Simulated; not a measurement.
Input:

Input:
```yaml
crystal:
  periodic: [false, false, false]
  atoms:
    - {symbol: Yb, position_ang: [0.00000000, 0.00000000, 0.00000000]}
basis:
  gaussian:
    orbitals: def2-SVP
magnetization: {spin_polarized: false}
correlation: {method: ccsd_t, electrons: outside_noble_gas}
scf: {lower_state_search: full}
```

Problem. Predict the final energy.

Solution. -1156.05178 Eh (CCSD(T)/def2-SVP). The basis has 81 functions.
